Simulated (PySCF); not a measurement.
Ga2(mu-NH2)2(F)4 (F4Ga2H4N2), SMILES [NH2][Ga]([F])[F].[NH2][Ga]([F])[F] (of the two monomers; the molecule is their bridged dimer), neutral, multiplicity 1.

Geometry: B3LYP-D3(BJ)/def2-SVP. The isomer is the one that the SMILES or the coordinates give; other isomers of the formula were not compared. The values are those of a single conformer.

The numbers are results of B3LYP-D3(BJ)/def2-SVP run with PySCF, not measurements.

Frequencies are harmonic and unscaled.

Computed harmonic wavenumbers and intensities:
```json
[
 {"mode": "1", "ν (cm⁻¹)": "48", "IR (km/mol)": "10.6", "moving atoms (share of kinetic energy)": "F 83 %, N 13 %"},
 {"mode": "2", "ν (cm⁻¹)": "89", "IR (km/mol)": "0.0", "moving atoms (share of kinetic energy)": "F 100 %"},
 {"mode": "3", "ν (cm⁻¹)": "97", "IR (km/mol)": "0.0", "moving atoms (share of kinetic energy)": "F 61 %, Ga 38 %"},
 {"mode": "4", "ν (cm⁻¹)": "140", "IR (km/mol)": "0.0", "moving atoms (share of kinetic energy)": "F 86 %, Ga 13 %"},
 {"mode": "5", "ν (cm⁻¹)": "165", "IR (km/mol)": "0.0", "moving atoms (share of kinetic energy)": "Ga 52 %, F 45 %"},
 {"mode": "6", "ν (cm⁻¹)": "168", "IR (km/mol)": "0.0", "moving atoms (share of kinetic energy)": "N 43 %, F 29 %, H 28 %"},
 {"mode": "7", "ν (cm⁻¹)": "177", "IR (km/mol)": "66.7", "moving atoms (share of kinetic energy)": "F 69 %, Ga 21 %, N 9 %"},
 {"mode": "8", "ν (cm⁻¹)": "180", "IR (km/mol)": "66.3", "moving atoms (share of kinetic energy)": "F 79 %, Ga 17 %"},
 {"mode": "9", "ν (cm⁻¹)": "186", "IR (km/mol)": "0.3", "moving atoms (share of kinetic energy)": "H 39 %, N 36 %, F 13 %, Ga 12 %"},
 {"mode": "10", "ν (cm⁻¹)": "256", "IR (km/mol)": "0.0", "moving atoms (share of kinetic energy)": "Ga 69 %, F 27 %"},
 {"mode": "11", "ν (cm⁻¹)": "435", "IR (km/mol)": "0.0", "moving atoms (share of kinetic energy)": "N 68 %, H 20 %, Ga 10 %"},
 {"mode": "12", "ν (cm⁻¹)": "479", "IR (km/mol)": "37.5", "moving atoms (share of kinetic energy)": "N 62 %, H 21 %, Ga 15 %"},
 {"mode": "13", "ν (cm⁻¹)": "526", "IR (km/mol)": "101.7", "moving atoms (share of kinetic energy)": "N 67 %, Ga 23 %, H 10 %"},
 {"mode": "14", "ν (cm⁻¹)": "568", "IR (km/mol)": "0.0", "moving atoms (share of kinetic energy)": "H 73 %, N 27 %"},
 {"mode": "15", "ν (cm⁻¹)": "586", "IR (km/mol)": "0.0", "moving atoms (share of kinetic energy)": "N 83 %, H 11 %"},
 {"mode": "16", "ν (cm⁻¹)": "657", "IR (km/mol)": "20.5", "moving atoms (share of kinetic energy)": "H 56 %, N 29 %, F 15 %"},
 {"mode": "17", "ν (cm⁻¹)": "666", "IR (km/mol)": "94.1", "moving atoms (share of kinetic energy)": "F 88 %, Ga 11 %"},
 {"mode": "18", "ν (cm⁻¹)": "681", "IR (km/mol)": "0.0", "moving atoms (share of kinetic energy)": "F 83 %, Ga 16 %"},
 {"mode": "19", "ν (cm⁻¹)": "725", "IR (km/mol)": "0.0", "moving atoms (share of kinetic energy)": "F 72 %, Ga 25 %"},
 {"mode": "20", "ν (cm⁻¹)": "742", "IR (km/mol)": "209.4", "moving atoms (share of kinetic energy)": "F 58 %, Ga 31 %"},
 {"mode": "21", "ν (cm⁻¹)": "816", "IR (km/mol)": "0.0", "moving atoms (share of kinetic energy)": "H 100 %"},
 {"mode": "22", "ν (cm⁻¹)": "857", "IR (km/mol)": "0.0", "moving atoms (share of kinetic energy)": "H 96 %"},
 {"mode": "23", "ν (cm⁻¹)": "875", "IR (km/mol)": "0.0", "moving atoms (share of kinetic energy)": "H 77 %, N 23 %"},
 {"mode": "24", "ν (cm⁻¹)": "891", "IR (km/mol)": "346.0", "moving atoms (share of kinetic energy)": "H 76 %, N 23 %"},
 {"mode": "25", "ν (cm⁻¹)": "1535", "IR (km/mol)": "88.9", "moving atoms (share of kinetic energy)": "H 91 %, N 9 %"},
 {"mode": "26", "ν (cm⁻¹)": "1545", "IR (km/mol)": "0.0", "moving atoms (share of kinetic energy)": "H 93 %"},
 {"mode": "27", "ν (cm⁻¹)": "3491", "IR (km/mol)": "90.1", "moving atoms (share of kinetic energy)": "H 96 %"},
 {"mode": "28", "ν (cm⁻¹)": "3493", "IR (km/mol)": "0.0", "moving atoms (share of kinetic energy)": "H 96 %"},
 {"mode": "29", "ν (cm⁻¹)": "3569", "IR (km/mol)": "0.0", "moving atoms (share of kinetic energy)": "H 92 %, N 8 %"},
 {"mode": "30", "ν (cm⁻¹)": "3570", "IR (km/mol)": "108.6", "moving atoms (share of kinetic energy)": "H 92 %, N 8 %"}
]
```
